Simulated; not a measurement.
All-electron atom: At- in [Rn]. Method: scalar-relativistic Kohn-Sham, PBE, spin-polarised, spherical densities, point nucleus; Watson sphere of charge +1.35 and radius 3.63 bohr; computed with a radial shooting solver on a logarithmic mesh with Libxc functionals.

X-ray form factor f0, the Fourier transform of the density (f0(0) = 86):

| sin(theta)/lambda (1/angstrom) | f0 (electrons) |
|---|---|
| 0.05 | 84.461 |
| 0.1 | 80.625 |
| 0.15 | 75.974 |
| 0.2 | 71.476 |
| 0.25 | 67.395 |
| 0.3 | 63.673 |
| 0.4 | 56.961 |
| 0.5 | 51.058 |
| 0.6 | 45.966 |
| 0.8 | 37.926 |
| 1 | 31.815 |
| 1.25 | 25.775 |
| 1.5 | 21.203 |
| 2 | 15.840 |

The calculation behind this took 0.75 s of wall time on one thread (processor not recorded).
